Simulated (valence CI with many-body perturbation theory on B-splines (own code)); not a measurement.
Values are calculated unless marked as measured or tabulated.
Rg⁹⁶⁺: magnetic and hyperfine properties of the levels

Method: valence CI with perturbative core correlation (CI+MBPT): five valence electrons over a frozen Dirac-Fock core [Ne], radial functions for each j: 11 s, 11 p, 10 d, 8 f, 5 g, 2 h, with the one-electron correlation potential Σ1, the two-electron term Σ2, the three-electron term Σ3, Breit, model QED; selected CI, second order for the rest, scaled by the run's own slope (own B-spline code, finite nucleus).

No measured spectrum was set against this ion. As an estimate, large intervals hold to a few tenths of a per cent, small ones and those within an open d or f shell to about a per cent. Among the levels kept, up to 3900 cm⁻¹ of a level comes from second order outside the variational space, and about a tenth of that is noise between levels of different J, which matters for small intervals. The start configuration was taken from a lighter ion of the sequence.

A/g_I is the dipole constant over the nuclear g factor μ/I (μ in nuclear magnetons, uniformly magnetised nucleus), B/Q the quadrupole constant per barn. Both hold the static response of the core; the bare values leave it out. Large factors of s and p1/2 electrons are usually good to 5 to 10 %; those of open d and f shells near neutrality can be off by tens of per cent, and small factors of p3/2, d and f electrons come from cancelling terms and can be off by a factor of two or in sign, in half-filled shells by more. B is blank for J = 1/2, where it vanishes, and for nearly pure S terms. Energies count from the lowest level.

Levels are named by their leading jj configuration (3d3/2^4 stands for four electrons in 3d with j = 3/2), which in mixed levels can hold well under half, so a name can repeat and another be missing. Letters in brackets count levels of one name in rising energy.

```
                             Level  E (eV)      g  A/g_I (MHz)  A/g_I bare  B/Q (MHz/b)  B/Q bare
        (3s^2 3p1/2^2 3p3/2) J=3/2     0.0  1.304       901000      890000      2070000   2050000
        (3s^2 3p1/2^2 3d3/2) J=3/2   391.3  0.764       486000      513000       387000    395000
        (3s^2 3p1/2^2 3d5/2) J=5/2   937.3  1.170       178000      187000       333000    334000
        (3s^2 3p1/2 3p3/2^2) J=3/2  2809.4  1.438     -4300000    -4230000        51700     51100
        (3s^2 3p1/2 3p3/2^2) J=5/2  2825.4  1.163      6120000     6040000         -679      -640
        (3s^2 3p1/2 3p3/2^2) J=1/2  2853.1  0.614     2.70e+07    2.66e+07                       
        (3s 3p1/2^2 3p3/2^2) J=5/2  3146.5  1.407     1.25e+07    1.23e+07       177000    175000
(3s^2 3p1/2 3p3/2 3d3/2) J=3/2 [a]  3179.2  1.070     -6340000    -6220000      -308000   -304000
(3s^2 3p1/2 3p3/2 3d3/2) J=5/2 [a]  3191.0  0.953      4590000     4540000      -124000   -118000
(3s^2 3p1/2 3p3/2 3d3/2) J=1/2 [a]  3192.8  1.115     4.22e+07    4.16e+07                       
(3s^2 3p1/2 3p3/2 3d3/2) J=1/2 [b]  3201.9  0.988     1.88e+07    1.85e+07                       
(3s^2 3p1/2 3p3/2 3d3/2) J=3/2 [b]  3203.6  0.937      4070000     4030000      -918000   -912000
    (3s^2 3p1/2 3p3/2 3d3/2) J=7/2  3208.6  0.979      4450000     4400000      2450000   2440000
(3s^2 3p1/2 3p3/2 3d3/2) J=5/2 [b]  3269.1  1.118     -1020000     -986000      2180000   2160000
(3s^2 3p1/2 3p3/2 3d3/2) J=1/2 [c]  3295.5  1.663     2.03e+07    1.99e+07                       
(3s^2 3p1/2 3p3/2 3d3/2) J=3/2 [c]  3303.7  1.175     -4270000    -4190000       102000     97400
(3s 3p1/2^2 3p3/2 3d3/2) J=5/2 [a]  3531.9  1.205     1.03e+07    1.02e+07       636000    628000
(3s 3p1/2^2 3p3/2 3d3/2) J=3/2 [a]  3534.3  1.171      2430000     2400000       115000    108000
(3s 3p1/2^2 3p3/2 3d3/2) J=1/2 [a]  3540.6  2.194     3.08e+07    3.03e+07                       
    (3s 3p1/2^2 3p3/2 3d3/2) J=7/2  3551.2  1.177      9480000     9340000      2430000   2420000
(3s 3p1/2^2 3p3/2 3d3/2) J=3/2 [b]  3575.3  1.008      6720000     6630000      -978000   -968000
        (3s^2 3p1/2 3d3/2^2) J=5/2  3576.6  0.789       795000      814000       691000    688000
(3s 3p1/2^2 3p3/2 3d3/2) J=1/2 [b]  3597.2  0.531     1.32e+07    1.30e+07                       
(3s 3p1/2^2 3p3/2 3d3/2) J=5/2 [b]  3623.7  0.859      -483000     -448000       872000    871000
        (3s^2 3p1/2 3d3/2^2) J=1/2  3691.4  0.615     2.54e+07    2.51e+07                       
        (3s^2 3p1/2 3d3/2^2) J=3/2  3703.3  0.803     -4440000    -4340000      -193000   -190000
(3s^2 3p1/2 3p3/2 3d5/2) J=7/2 [a]  3714.7  1.285     -2490000    -2440000      2230000   2210000
    (3s^2 3p1/2 3p3/2 3d5/2) J=9/2  3733.0  1.153      3400000     3360000      2400000   2380000
(3s^2 3p1/2 3p3/2 3d5/2) J=3/2 [a]  3738.3  1.294     -5050000    -4970000      -847000   -838000
(3s^2 3p1/2 3p3/2 3d5/2) J=5/2 [a]  3744.2  1.077      5130000     5060000     -1490000  -1470000
(3s^2 3p1/2 3p3/2 3d5/2) J=5/2 [b]  3767.7  1.281     -2840000    -2790000      -113000   -110000
(3s^2 3p1/2 3p3/2 3d5/2) J=7/2 [b]  3775.3  1.118      4180000     4130000      -232000   -227000
(3s^2 3p1/2 3p3/2 3d5/2) J=3/2 [b]  3791.2  0.919      8670000     8560000       207000    206000
    (3s^2 3p1/2 3p3/2 3d5/2) J=1/2  3794.3  1.212     -9110000    -8950000                       
        (3s 3p1/2^2 3d3/2^2) J=3/2  3935.1  0.502    -1.19e+07   -1.16e+07         3060      3430
        (3s 3p1/2^2 3d3/2^2) J=5/2  3953.2  1.012     1.28e+07    1.26e+07         -741      -910
        (3s 3p1/2^2 3d3/2^2) J=1/2  3991.3  2.039     6.22e+07    6.12e+07                       
    (3s 3p1/2^2 3p3/2 3d5/2) J=9/2  4050.3  1.303      7330000     7220000      2390000   2370000
    (3s 3p1/2^2 3p3/2 3d5/2) J=5/2  4082.1  1.332     1.16e+07    1.15e+07     -1170000  -1160000
(3s 3p1/2^2 3p3/2 3d5/2) J=7/2 [a]  4093.7  1.254      4920000     4850000       898000    892000
```

Timing: the run behind this took 2.6 min of wall time on one thread of Arm Neoverse V2. The host was shared, so the time is rough.
